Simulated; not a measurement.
All-electron atom: Lr IV in [Rn] 5f14. Method: scalar-relativistic Kohn-Sham, LDA (Slater exchange, Perdew-Wang correlation), spin-polarised, spherical densities, finite nucleus; Fermi nuclear charge, rms radius 5.95 fm (estimated from 0.836 A^(1/3) + 0.57 fm); computed with a radial shooting solver on a logarithmic mesh with Libxc functionals.

Normalised radial functions P(r) = r R(r), r in bohr:

| r | 5d | 6s | 6p |
|---|---|---|---|
| 0.000652 | 0.0000 | 0.0796 | 0.0018 |
| 0.001012 | 0.0001 | 0.1017 | 0.0036 |
| 0.001572 | 0.0002 | 0.1258 | 0.0072 |
| 0.002421 | 0.0005 | 0.1473 | 0.0139 |
| 0.003759 | 0.0016 | 0.1582 | 0.0268 |
| 0.005837 | 0.0050 | 0.1425 | 0.0500 |
| 0.008991 | 0.0147 | 0.0813 | 0.0873 |
| 0.01396 | 0.0426 | -0.0390 | 0.1392 |
| 0.0215 | 0.1116 | -0.1796 | 0.1826 |
| 0.03339 | 0.2599 | -0.2204 | 0.1579 |
| 0.05184 | 0.4800 | -0.0079 | -0.0082 |
| 0.07986 | 0.5731 | 0.2973 | -0.2268 |
| 0.124 | 0.1416 | 0.1170 | -0.1427 |
| 0.191 | -0.6648 | -0.4164 | 0.2808 |
| 0.2966 | -0.5322 | 0.0100 | 0.1532 |
| 0.4605 | 0.8694 | 0.6163 | -0.4838 |
| 0.7093 | 1.3627 | -0.4011 | -0.0382 |
| 1.101 | 0.6038 | -1.1214 | 0.8769 |
| 1.71 | 0.0930 | -0.5589 | 0.8022 |
| 2.634 | 0.0042 | -0.0911 | 0.2723 |
| 4.09 | 0.0000 | -0.0033 | 0.0285 |

5d: eigenvalue -184.04 eV, 2 radial nodes at r = 0.134, 0.357 bohr, <r> = 0.702 bohr, 90 % of the charge inside 1.02 bohr. 6s: eigenvalue -96.956 eV, 5 radial nodes at r = 0.0123, 0.0524, 0.135, 0.295, 0.625 bohr, <r> = 1.17 bohr, 90 % of the charge inside 1.66 bohr. 6p: eigenvalue -55.783 eV, 4 radial nodes at r = 0.0510, 0.145, 0.327, 0.721 bohr, <r> = 1.48 bohr, 90 % of the charge inside 2.14 bohr.

The calculation behind this took 1.6 s on one thread (processor not recorded).
